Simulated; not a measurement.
Cost and result for the atomization energy of CH9NSSi2, SMILES `C[SiH](S)N[SiH3]` (14 atoms, 13 bonds).

```xyz
14

C    -1.279    1.146   -0.123
Si    0.016    0.314   -1.168
S     1.531    1.674   -1.839
N     0.685   -0.980   -0.249
Si    0.294   -1.498    1.352
H    -1.734    1.965   -0.685
H    -0.847    1.564    0.790
H    -2.069    0.445    0.160
H    -0.552   -0.154   -2.460
H     1.946    1.993   -0.601
H     1.457   -1.470   -0.680
H    -1.148   -1.840    1.479
H     0.589   -0.456    2.375
H     1.113   -2.702    1.647
```

Total charge 0; spin multiplicity 1. The geometry is a stationary point of PBE0-D4/def2-TZVP. It is one conformer, not always the lowest. Program: an electronic-structure code. All runs use 2 threads of an AMD EPYC 7R13 on a shared host and a share of an NVIDIA H100 80 GB. Times are those of one run each, without the atoms' runs, and a repeat can differ threefold. Electronic energies, without spin–orbit coupling; frozen cores. CCSD(T)/CBS adds CCSD(T) − MP2 in def2-TZVPP to the MP2 limit, and its time is that of the two runs behind it. T1 = 0.011. B3LYP takes the VWN-RPA correlation (the form of Gaussian; ORCA's B3LYP/G).

CCSD(T)/CBS is a level of theory with its own doubt, some kJ/mol a heavy atom from the limit and from the frozen cores, so smaller differences don't rank the functionals.

```tsv
level	functions	wall time	atomization (kJ/mol)	difference from CCSD(T)/CBS	per bond
PBE-D4/def2-TZVPP (with forces)	314	2.2 s	4751.5	0.5	0.0
PBE0-D4/def2-TZVPP	314	2.6 s	4714.3	-36.7	-2.8
B2PLYP/def2-TZVPP	314	2.8 s	4677.8	-73.2	-5.6
r2SCAN-D4/def2-TZVPP (with forces)	314	3.5 s	4737.4	-13.6	-1.0
MP2/def2-QZVPP	594	3.7 s	4714.2	-36.8	-2.8
ωB97X-V/def2-TZVPP	314	3.8 s	4777.8	26.8	2.1
B3LYP-D4/def2-TZVPP (with forces)	314	4.4 s	4745.0	-6.0	-0.5
CCSD(T)/def2-TZVPP	314	5.5 s	4616.7	-134.3	-10.3
ωB97M-V/def2-TZVPP (with forces)	314	6 s	4767.0	16.0	1.2
CCSD(T)/CBS(def2)	–	9.2 s	4751.0	0.0	0.0
```

In def2-TZVPP, CCSD(T) changes the Hartree–Fock value by +1112.6 kJ/mol (the triples alone add +55.7 kJ/mol) and MP2 changes it by +1129.9 kJ/mol; breaking electron pairs costs correlation energy, which Hartree–Fock lacks. From PBE to PBE0 (25 % exact exchange), in def2-TZVPP and without D4, the atomization energy moves by −32.0 kJ/mol: exact exchange takes away binding that semilocal exchange gives to molecules. The D4 term adds +59.2 kJ/mol with B3LYP and +31.6 kJ/mol with PBE0; it sums over pairs of atoms, weighted by their polarisabilities, and B3LYP, whose exchange is more repulsive, gets the larger term.
